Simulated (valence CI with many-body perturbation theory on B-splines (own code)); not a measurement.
Results of a calculation; reference values are marked as such.
Hs XXXVII: magnetic and hyperfine properties of the levels

Level of theory: valence CI with perturbative core correlation (CI+MBPT): four valence electrons over a frozen Dirac-Fock core [Xe] 4f14, a basis of 9 s, 9 p, 10 d, 8 f, 5 g, 3 h, 1 i functions for each j, with the one-electron correlation potential Σ1 (screened to all orders), the two-electron term Σ2, the three-electron term Σ3, Breit, model QED; selected single and double excitations, second order for the rest (own B-spline code, finite nucleus).

No measured spectrum was set against this ion. As an estimate, large intervals hold to a few tenths of a per cent, small ones and those within an open d or f shell to about a per cent. The list stops below the first excitations out of the core. Only levels of the ground parity were solved; by the run's estimate the other parity begins above the list, which can be wrong where configurations are misplaced.

A/g_I is the dipole constant over the nuclear g factor μ/I (μ in nuclear magnetons, uniformly magnetised nucleus), B/Q the quadrupole constant per barn. Both hold the static response of the core; the bare values leave it out. Large factors of s and p1/2 electrons are usually good to 5 to 10 %; those of open d and f shells near neutrality can be off by tens of per cent, and small factors of p3/2, d and f electrons come from cancelling terms and can be off by a factor of two or in sign, in half-filled shells by more. B is blank for J = 1/2, where it vanishes, and for nearly pure S terms. Energies count from the lowest level. Levels with J = 0 are left out.

Levels are named by their leading jj configuration (3d3/2^4 stands for four electrons in 3d with j = 3/2), which in mixed levels can hold well under half, so a name can repeat and another be missing. Letters in brackets count levels of one name in rising energy.

```
                    Level  E (eV)      g  A/g_I (MHz)  A/g_I bare  B/Q (MHz/b)  B/Q bare
      (5d3/2^3 5d5/2) J=1   28.90  1.498        -8150       -3720         5420      4760
      (5d3/2^3 5d5/2) J=4   32.86  1.058        17000       18700        -1550     -2490
      (5d3/2^3 5d5/2) J=2   33.66  1.183        10000       12600        24000     22000
      (5d3/2^3 5d5/2) J=3   34.57  1.102        14800       16900        18500     16700
(5d3/2^2 5d5/2^2) J=2 [a]   60.43  1.335         -421        2550        11300     10400
(5d3/2^2 5d5/2^2) J=4 [a]   61.71  1.141        12500       14700       -10800    -10500
(5d3/2^2 5d5/2^2) J=3 [a]   62.02  1.196         8680       11100         3490      3090
    (5d3/2^2 5d5/2^2) J=5   63.44  1.087        15000       16700        16500     14800
    (5d3/2^2 5d5/2^2) J=6   64.63  1.070        16200       17900        21200     19000
    (5d3/2^2 5d5/2^2) J=1   64.70  1.043        18800       20600         3870      3380
(5d3/2^2 5d5/2^2) J=3 [b]   65.57  1.051        17900       19600         3390      3070
(5d3/2^2 5d5/2^2) J=4 [b]   66.12  1.036        17800       19200        -2980     -2350
(5d3/2^2 5d5/2^2) J=2 [b]   66.40  1.071        16100       17700        11200     10200
(5d3/2^2 5d5/2^2) J=2 [c]   70.16  0.968        22600       23800        -4290     -4150
(5d3/2^2 5d5/2^2) J=4 [c]   71.58  1.177        10300       12800        32400     29600
(5d3/2^2 5d5/2^2) J=2 [d]   75.36  1.090        15700       17700       -14500    -13000
  (5d3/2 5d5/2^3) J=4 [a]   93.39  1.184         9180       11500       -22200    -20600
  (5d3/2 5d5/2^3) J=3 [a]   93.62  1.231         5520        7860         4030      4110
  (5d3/2 5d5/2^3) J=1 [a]   95.10  1.056        14400       15200         6880      5910
      (5d3/2 5d5/2^3) J=5   95.88  1.140        12200       14300       -13800    -12900
      (5d3/2 5d5/2^3) J=6   96.24  1.089        14700       16400        28000     26100
  (5d3/2 5d5/2^3) J=2 [a]   97.99  1.058        17300       19000        14900     13100
  (5d3/2 5d5/2^3) J=3 [b]   98.66  1.088        14900       16700         5170      5420
  (5d3/2 5d5/2^3) J=1 [b]  102.68  1.391        -1270        2790       -13900    -12500
  (5d3/2 5d5/2^3) J=3 [c]  102.91  1.060        16600       18100        26400     23700
  (5d3/2 5d5/2^3) J=4 [b]  103.26  1.055        16800       18300        27000     25100
  (5d3/2 5d5/2^3) J=2 [b]  104.02  1.122        13200       15200       -35900    -32700
```

Timing: the run behind this needed 2.5 min on one thread of Arm Neoverse V1. The host was shared, so the time is rough.
